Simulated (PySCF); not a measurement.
The aim was a calculation of Sb₂, charge +1, doublet, geometry from GFN2-xTB (a state made from the parent by changing its charge; the spin is typed, not shown lowest) (core potentials on Sb) with PySCF with PBE0/def2-SVP, IEF-PCM(water).

PySCF was given this input:
```python
from pyscf import gto, scf, dft, solvent

mol = gto.Mole()
mol.atom = '''
    Sb   -0.000000   -0.000000   -1.344861
    Sb    0.000000    0.000000    1.344861
'''
mol.basis = 'def2-svp'
mol.ecp = {'Sb': 'def2-svp'}
mol.charge = 1
mol.spin = 1
mol.verbose = 4
mol.build()

mf = dft.UKS(mol)
mf.xc = 'pbe0'
mf.PCM()
mf.kernel()
```

The log (banner, timings and long lists left out):

```
PySCF version 2.14.0

[INPUT] verbose = 4
[INPUT] num. atoms = 2
[INPUT] num. electrons = 45
[INPUT] charge = 1
[INPUT] spin (= nelec alpha-beta = 2S) = 1
[INPUT] symmetry False subgroup None
[INPUT] Mole.unit = angstrom
[INPUT] Symbol           X                Y                Z      unit          X                Y                Z       unit  Magmom
[INPUT]  1 Sb     0.000000000000   0.000000000000  -1.344861000000 AA    0.000000000000   0.000000000000  -2.541418965609 Bohr   0.0
[INPUT]  2 Sb     0.000000000000   0.000000000000   1.344861000000 AA    0.000000000000   0.000000000000   2.541418965609 Bohr   0.0

nuclear repulsion = 104.075716589551
number of shells = 20
number of NR pGTOs = 122
number of NR cGTOs = 52
basis = def2-svp
ecp = {'Sb': 'def2-svp'}

******** <class 'pyscf.dft.uks.UKS'> ********
method = UKS
initial guess = minao
damping factor = 0
level_shift factor = 0
DIIS = <class 'pyscf.scf.diis.CDIIS'>
diis_start_cycle = 1
diis_space = 8
diis_damp = 0
SCF conv_tol = 1e-09
SCF conv_tol_grad = None
SCF max_cycles = 50
direct_scf = True
direct_scf_tol = 1e-13
number electrons alpha = 23  beta = 22
XC library pyscf.dft.libxc version 7.1.2
    S. Lehtola, C. Steigemann, M. J. T. Oliveira, and M. A. L. Marques,  SoftwareX 7, 1–5 (2018)
XC functionals = pbe0
    C. Adamo and V. Barone,  J. Chem. Phys. 110, 6158 (1999)
    M. Ernzerhof and G. E. Scuseria,  J. Chem. Phys. 110, 5029 (1999)
radial grids:
    Treutler-Ahlrichs [JCP 102, 346 (1995); DOI:10.1063/1.469408] (M4) radial grids

becke partition: Becke, JCP 88, 2547 (1988); DOI:10.1063/1.454033
pruning grids: <function nwchem_prune>
grids dens level: 3
symmetrized grids: False
atomic radii adjust function: <function treutler_atomic_radii_adjust>
small_rho_cutoff = 0
Set gradient conv threshold to 3.16228e-05
tot grids = 43920
init E= -429.77649629766

cycle= 1 E= -479.135598752954  delta_E= -49.4  |g|= 1.82  |ddm|= 9.65
cycle= 2 E= -479.864475795937  delta_E= -0.729  |g|= 0.993  |ddm|= 4.85
cycle= 3 E= -480.21223450092  delta_E= -0.348  |g|= 0.0815  |ddm|= 1.43
cycle= 4 E= -480.216785766383  delta_E= -0.00455  |g|= 0.0225  |ddm|= 0.202
cycle= 5 E= -480.217221315767  delta_E= -0.000436  |g|= 0.00121  |ddm|= 0.0346
cycle= 6 E= -480.217222130124  delta_E= -8.14e-07  |g|= 9.7e-05  |ddm|= 0.00264
cycle= 7 E= -480.217222138435  delta_E= -8.31e-09  |g|= 9.41e-06  |ddm|= 0.000282
cycle= 8 E= -480.217222138621  delta_E= -1.86e-10  |g|= 9.72e-07  |ddm|= 3.66e-05
Extra cycle  E= -480.217222138622  delta_E= -6.82e-13  |g|= 3.21e-07  |ddm|= 3.17e-06
converged SCF energy = -480.217222138622  <S^2> = 0.75159279  2S+1 = 2.0015922
```

Diagnose this run.

mf.PCM() returns a new object, which wasn't kept. The run ends without an error, but with the wrong result: -480.21722 Eh against -480.30868 Eh for the correct input (57.39 kcal/mol). Mend: mf = mf.PCM().
```diff
 mf.xc = 'pbe0'
-mf.PCM()
+mf = mf.PCM()
+mf.with_solvent.method = 'IEF-PCM'
+mf.with_solvent.eps = 78.3553
 mf.kernel()
```
